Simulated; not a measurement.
Values are calculated unless marked as measured or tabulated.
Hs XIII, configuration [Rn] 5f10.

Code: a radial shooting solver on a logarithmic mesh with Libxc functionals. Model: non-relativistic Kohn-Sham, LDA (Slater exchange, Perdew-Wang correlation), spin-unpolarised, spherical densities, point nucleus; relativity is left out, which matters for an element this heavy.

Energy parts (eV):
| part | energy |
|---|---|
| total | -1020461.37 |
| kinetic | 1020237.28 |
| electron-nucleus | -2399219.97 |
| Hartree | 373342.40 |
| exchange-correlation | -14821.08 |

Orbitals (lengths in bohr, moments of r in powers of bohr):
| orbital | occ. | eigenvalue (eV) | <r^4> | <r> |
|---|---|---|---|---|
| 1s | 2 | -140305.5 | 1.718e-07 | 0.01399 |
| 2s | 2 | -25332.25 | 0.00002619 | 0.05821 |
| 2p | 6 | -24650.88 | 0.00001608 | 0.04899 |
| 3s | 2 | -6902.233 | 0.0008010 | 0.1432 |
| 3p | 6 | -6555.880 | 0.0006832 | 0.1352 |
| 3d | 10 | -5906.423 | 0.0004215 | 0.1164 |
| 4s | 2 | -2060.898 | 0.01378 | 0.2971 |
| 4p | 6 | -1891.807 | 0.01369 | 0.2941 |
| 4d | 10 | -1573.616 | 0.01307 | 0.2855 |
| 4f | 14 | -1126.025 | 0.01078 | 0.2642 |
| 5s | 2 | -645.0215 | 0.1952 | 0.5811 |
| 5p | 6 | -571.8547 | 0.2194 | 0.5952 |
| 5d | 10 | -439.0413 | 0.2870 | 0.6286 |
| 5f | 10 | -269.7624 | 0.5269 | 0.7108 |
| 6s | 2 | -247.5708 | 2.750 | 1.137 |
| 6p | 6 | -220.3959 | 3.421 | 1.198 |

The highest occupied level is 6p at -220.40 eV. The density falls to 0.001 e/bohr^3 at r = 2.46 bohr. Virial ratio -V/T = 2.00022. The electron density at the nucleus is 9.132e+05 e/bohr^3.

Timing: the run behind this needed 0.13 s of wall time on one thread (processor not recorded).
